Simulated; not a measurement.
The numbers below are computed, except where a source is named.
Task: Isoelectronic series with 6 electrons, all held in the configuration [He] 2s2 2p2, which need not be the ground one along the series. Code: a radial shooting solver on a logarithmic mesh with Libxc functionals. Model: Dirac Kohn-Sham, PBEsol, spin-unpolarised, spherical densities, finite nucleus; open shells fill j = l - 1/2 first; Fermi nuclear charge, rms radius of each element as measured or else 0.836 A^(1/3) + 0.57 fm. Total energies (hartree) and orbital eigenvalues (Ry):

| ion | E (hartree) | 2p1/2 | 2s1/2 | 1s1/2 |
|---|---|---|---|---|
| Fr81+ | -12576.1675 | -1979.654 | -2007.896 | -8162.595 |
| U86+ | -14349.7415 | -2273.979 | -2304.946 | -9305.220 |
| Bk91+ | -16311.3371 | -2601.973 | -2635.720 | -10564.25 |
| No96+ | -18486.4327 | -2969.150 | -3005.163 | -11953.68 |
| Bh101+ | -20910.5257 | -3382.947 | -3420.023 | -13493.33 |
| Cn106+ | -23628.5825 | -3853.600 | -3888.839 | -15207.36 |

Estimate the row of Ts111+.

Result: E (hartree) -26703.4142; 2p1/2 -4395.818; 2s1/2 -4423.305; 1s1/2 -17129.13.

Cost: 7 timed runs behind this needed 0.06 s of wall time each, on one thread (processor not recorded).
